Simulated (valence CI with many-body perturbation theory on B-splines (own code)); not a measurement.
**Hyperfine factors and g values of Ra LXXXIII**

Calculated by relativistic CI+MBPT: four valence electrons over a frozen Dirac-Fock core [He], radial functions for each j: 11 s, 11 p, 10 d, 8 f, 5 g, 2 h, with the one-electron correlation potential Σ1 (screened to all orders), the two-electron term Σ2, the three-electron term Σ3, Breit, model QED; selected single and double excitations, second order for the rest, scaled by the run's own slope (own B-spline code, finite nucleus).

No measured spectrum was set against this ion. As an estimate, large intervals hold to a few tenths of a per cent, small ones and those within an open d or f shell to about a per cent. Among the levels kept, up to 1100 cm⁻¹ of a level comes from second order outside the variational space, and about a tenth of that is noise between levels of different J, which matters for small intervals.

A/g_I is the dipole constant over the nuclear g factor μ/I (μ in nuclear magnetons, uniformly magnetised nucleus), B/Q the quadrupole constant per barn. Both hold the static response of the core; the bare values leave it out. Large factors of s and p1/2 electrons are usually good to 5 to 10 %; those of open d and f shells near neutrality can be off by tens of per cent, and small factors of p3/2, d and f electrons come from cancelling terms and can be off by a factor of two or in sign, in half-filled shells by more. B is blank for J = 1/2, where it vanishes, and for nearly pure S terms. Energies count from the lowest level. Levels with J = 0 are left out.

Levels are named by their leading jj configuration (3d3/2^4 stands for four electrons in 3d with j = 3/2), which in mixed levels can hold well under half, so a name can repeat and another be missing. Letters in brackets count levels of one name in rising energy.

| Level | E (Ry) | g | A/g_I (MHz) | A/g_I bare | B/Q (MHz/b) | B/Q bare |
| --- | --- | --- | --- | --- | --- | --- |
| (2s^2 2p1/2 2p3/2) J=1 | 235.8 | 1.455 | -2800000 | -2750000 | 1530000 | 1530000 |
| (2s^2 2p1/2 2p3/2) J=2 | 237.0 | 1.112 | 5770000 | 5780000 | 2950000 | 2960000 |
| (2s 2p1/2^2 2p3/2) J=2 | 265.7 | 1.459 | 1.47e+07 | 1.46e+07 | 2980000 | 2990000 |
| (2s 2p1/2^2 2p3/2) J=1 | 273.9 | 1.108 | -1.18e+07 | -1.16e+07 | 1640000 | 1650000 |
| (2s^2 2p3/2^2) J=2 | 475.9 | 1.278 | 1500000 | 1530000 | 96100 | 96200 |
| (2s 2p1/2 2p3/2^2) J=2 [a] | 499.0 | 1.533 | 1.01e+07 | 1.00e+07 | 288000 | 288000 |
| (2s 2p1/2 2p3/2^2) J=3 | 502.5 | 1.274 | 1.32e+07 | 1.31e+07 | -8870 | -8920 |
| (2s 2p1/2 2p3/2^2) J=1 [a] | 511.1 | 1.290 | -1.51e+07 | -1.49e+07 | -631000 | -632000 |
| (2s 2p1/2 2p3/2^2) J=2 [b] | 511.5 | 1.026 | -1290000 | -1190000 | -203000 | -204000 |
| (2s 2p1/2 2p3/2^2) J=1 [b] | 512.0 | 1.263 | 3.56e+07 | 3.53e+07 | 392000 | 393000 |
| (2p1/2^2 2p3/2^2) J=2 | 543.2 | 1.285 | 1410000 | 1480000 | 93000 | 93100 |
| (2s 2p3/2^3) J=2 | 744.8 | 1.428 | 1.48e+07 | 1.47e+07 | -3090000 | -3100000 |
| (2s 2p3/2^3) J=1 | 752.9 | 1.131 | -1.19e+07 | -1.17e+07 | -1400000 | -1410000 |
| (2p1/2 2p3/2^3) J=1 | 780.9 | 1.455 | -2900000 | -2800000 | -1520000 | -1520000 |
| (2p1/2 2p3/2^3) J=2 | 782.2 | 1.105 | 5760000 | 5780000 | -3140000 | -3140000 |
| (2s^2 2p1/2 3s) J=1 | 1164.3 | 1.282 | 1.73e+07 | 1.72e+07 | -18100 | -18200 |
| (2s^2 2p1/2 3p1/2) J=1 | 1172.6 | 0.614 | 1.22e+07 | 1.22e+07 | -4230 | -4230 |
| (2s 2p1/2^2 3s) J=1 | 1191.9 | 1.969 | 3.52e+07 | 3.49e+07 | 5080 | 5090 |
| (2s 2p1/2^2 3p1/2) J=1 | 1201.3 | 1.302 | 3.01e+07 | 2.99e+07 | -7420 | -7420 |
| (2s^2 2p1/2 3p3/2) J=2 | 1244.5 | 1.132 | 5020000 | 5020000 | 947000 | 948000 |
| (2s^2 2p1/2 3p3/2) J=1 | 1244.6 | 1.491 | -4080000 | -4050000 | 478000 | 478000 |
| (2s^2 2p1/2 3d3/2) J=2 | 1250.4 | 0.730 | 4890000 | 4880000 | 188000 | 189000 |
| (2s^2 2p1/2 3d3/2) J=1 | 1252.5 | 0.823 | -4350000 | -4340000 | 87400 | 87900 |
| (2s^2 2p1/2 3d5/2) J=2 | 1268.5 | 1.290 | -1830000 | -1830000 | 220000 | 221000 |
| (2s^2 2p1/2 3d5/2) J=3 | 1269.0 | 1.082 | 3210000 | 3200000 | 181000 | 182000 |
| (2s 2p1/2^2 3p3/2) J=2 | 1272.7 | 1.463 | 1.28e+07 | 1.27e+07 | 882000 | 883000 |
| (2s 2p1/2^2 3p3/2) J=1 | 1273.1 | 1.145 | -1.31e+07 | -1.30e+07 | 482000 | 483000 |
| (2s 2p1/2^2 3d3/2) J=1 | 1278.4 | 0.477 | -1.34e+07 | -1.32e+07 | 86400 | 87000 |
| (2s 2p1/2^2 3d3/2) J=2 | 1278.8 | 1.082 | 1.38e+07 | 1.37e+07 | 168000 | 169000 |
| (2s 2p1/2^2 3d5/2) J=3 | 1296.3 | 1.311 | 9200000 | 9110000 | 174000 | 175000 |
| (2s 2p1/2^2 3d5/2) J=2 | 1297.8 | 1.040 | -8940000 | -8860000 | 142000 | 143000 |

Timing: the calculation behind this took 90 s on one thread of Arm Neoverse V2. The host was shared with other jobs, which can slow a run.
